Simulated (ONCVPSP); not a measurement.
# lawrencium: variants of one ONCV potential

Base potential:

| Item | Value |
| --- | --- |
| Element | Lr (Z = 103) |
| Generator | ONCVPSP 4.0.1 |
| Type | optimised norm-conserving Vanderbilt (ONCV) |
| Functional | LDA (Perdew-Wang 92) |
| Relativity | scalar-relativistic |
| Frozen core | [Xe] 4f14 5d10 |
| Valence charge | 25 |
| Reference configuration | 5f14 6s2 6p6 7s2 7p1 |
| Partial waves | 6s+7s: rc 2.10 bohr, ncon 4, nbas 8, qcut 4.4 1/bohr, 2 projectors; 6p+7p: rc 1.95 bohr, ncon 4, nbas 7, qcut 6.5 1/bohr, 2 projectors; d scattering state at 0.11 Ha: rc 1.60 bohr, ncon 4, nbas 8, qcut 6.7 1/bohr, 2 projectors, debl 2.5 Ha; 5f: rc 0.80 bohr, ncon 4, nbas 8, qcut 15 1/bohr, 1 projector |
| Local potential | polynomial inside 0.70 bohr (lpopt 5, dvloc0 0 Ha) |
| Core correction | Teter function, fcfact 3.75, rcfact 1.05 |

In the d channel the program set the typed energies aside and used 0.050, 2.550 Ha.

Cutoffs, loose and tight: the cutoffs (Ha) at which the residual kinetic energy of the hardest occupied pseudo-wave falls to 1 and 0.1 mHa per electron. They do not see the model core or the augmentation charge, which bear on the density cutoff. Test errors are all-electron minus pseudo excitation energies from the reference, over the configurations 5f14 6s2 6p6 7s2 7p0; 5f14 6s2 6p6 7s1 7p0; 5f14 6s2 6p6 7s0 7p0; 5f14 6s2 6p5 7s2 7p1. A dash means not determined; rows that change the core or the reference have their own tests. The largest error is taken over the tests solved by every variant that gives reliable tests at all: 5f14 6s2 6p5 7s2 7p1; 5f14 6s2 6p6 7s1 7p0; 5f14 6s2 6p6 7s2 7p0.

A true bound ghost makes a file unfit for plane-wave use even where its test errors are small: the radial tests pick states by their node count and pass the ghost by.

| change | outcome | cutoff, loose | cutoff, tight | bound ghosts | GHOST(+) flags above zero | largest test error (meV) |
| --- | --- | --- | --- | --- | --- | --- |
| base | generated, projector energies reset by the program | 114 Ha | 374 Ha | s, p, d | s | -76 |
| s: qcut 2.8; p: qcut 4.2; d: qcut 4.3; f: qcut 9.7 | failed: ERROR pspot: first pseudo wave function has node, program will stop | – | – | – | – | – |
| non-relativistic | generated, projector energies reset by the program | 116 Ha | 378 Ha | s, p, d | none | -7.2 |
| s: nproj 3 | generated, projector energies reset by the program | 114 Ha | 374 Ha | s, p, d | s | -86 |
| local potential polynomial inside 0.50 bohr (lpopt 3, dvloc0 1 Ha) | generated, projector energies reset by the program | 114 Ha | 374 Ha | s, p, d | p | -87 |
| core correction Teter function, fcfact 2.4, rcfact 1.05 | generated, projector energies reset by the program | 114 Ha | 374 Ha | s, p, d | s | -75 |

Task: What comes out with this change to the base: functional PBE?

Result: outcome: generated, projector energies reset by the program; cutoff, loose: 113 Ha; cutoff, tight: 372 Ha; bound ghosts: s, p, d; GHOST(+) flags above zero: s; largest test error (meV): -81.

Cost: 7 timed runs behind this (1 unconverged or failed) lasted 2.1 to 7.5 s of wall time each (median 7 s), on one thread (processor not recorded).
